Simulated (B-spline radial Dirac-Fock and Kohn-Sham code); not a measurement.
## What relativity does to the binding energies of Bk⁸²⁺

System: Bk⁸²⁺, [Ne] 3s2 3p3.

Both columns are ΔSCF binding energies of the configuration average from a radial B-spline solver: non-relativistic Hartree-Fock with a point nucleus, and Dirac-Fock with a finite nucleus and the Coulomb interaction alone, averaged over the two j levels with weights 2j+1.

```
shell  Hartree-Fock (eV)  Dirac-Fock (eV)  shift (eV)  shift (%)
   1s           120523.7         140558.4   +20034.75     +16.62
   2s            27271.0          33139.1    +5868.13     +21.52
   3s            11399.8          13236.2    +1836.41     +16.11
   3p            11201.0          12031.0     +830.01      +7.41
```

Relativity binds 1s, 2s, 3s, 3p more strongly, among those listed most of all 2s in relative terms.

Values without a named source are computed, but for edge energies of neutral atoms, which are taken from tables.
